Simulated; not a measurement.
Correcting a cheap level on molecular compounds of S

The atomisation energy (no zero-point term) in kJ/mol of 8 molecular compounds of S: x at B2PLYP/def2-TZVPP, y at CCSD(T)/CBS estimate. Shapes, held fixed at every level: PBE0-D4/def2-TZVP. Flexible molecules stand in one conformer, not always the lowest. Programs: an electronic-structure code.

| molecule | x (kJ/mol) | y (kJ/mol) |
| --- | --- | --- |
| C3H6S (allyl mercaptan) | 3798 | 3834 |
| C2H8SSi (SMILES CCS[SiH3]) | 4104 | 4160 |
| C3H8S (2-propanethiol) | 4412 | 4462 |
| C4H10S (diethyl sulfide) | 5623 | 5684 |
| C5H8S (SMILES C=CCSC=C) | 5640 | ? |
| C2H8AlBO2S (SMILES [CH3][Al]([CH3])[S]B(O)O) | 5822 | 5892 |
| C2H8O3SSi (SMILES CCS[Si](O)(O)O) | 5881 | 5984 |
| C5H10S (allyl ethyl sulfide) | 6243 | 6305 |

Fit y = c + s·x to the known rows and predict y for C5H8S.


1. Means of the 7 rows: x = 5126.14, y = 5188.7.
2. Σ(Δx)² = 5867003, Σ(Δx·Δy) = 5952256, so the slope is 5952256/5867003 = 1.0145.
3. Intercept: 5188.7 − (1.0145) × 5126.14 = -11.8. The largest residual of the fit is 29.
4. C5H8S: -11.8 + 1.0145 × 5640 = 5710 kJ/mol.

CCSD(T)/CBS estimate gives 5686 kJ/mol, so the prediction is off by +24 kJ/mol, within the largest residual. Uncorrected, B2PLYP/def2-TZVPP misses it by -46 kJ/mol, and the other rows by 63 on average. The line overshoots: the miss goes from -46 to +24. Left out in turn, the other rows are missed by 15 kJ/mol on average, so much of the error is systematic among these molecules. The CBS estimate extrapolates MP2 from def2-TZVPP and def2-QZVPP and adds CCSD(T) − MP2 in the triple-zeta set, cores frozen.

Cost: 8 of the runs behind this (inputs of 10 to 16 atoms) took 2.9 to 20 s of wall time each (median 4.2 s), on 2 to 4 threads of AMD EPYC 7R13 or Arm Neoverse V2 (where recorded), plus one NVIDIA H100 GPU for 4 of the runs. Launch command of the longest: `dft run in.yaml --threads 2 --pin off --events-out ev --progress --plain --max-ram 32768MiB --backend cuda --devices 0, --max-vram 18GiB`. Some hosts and some GPUs were shared, so the times are rough. The program was a development build.
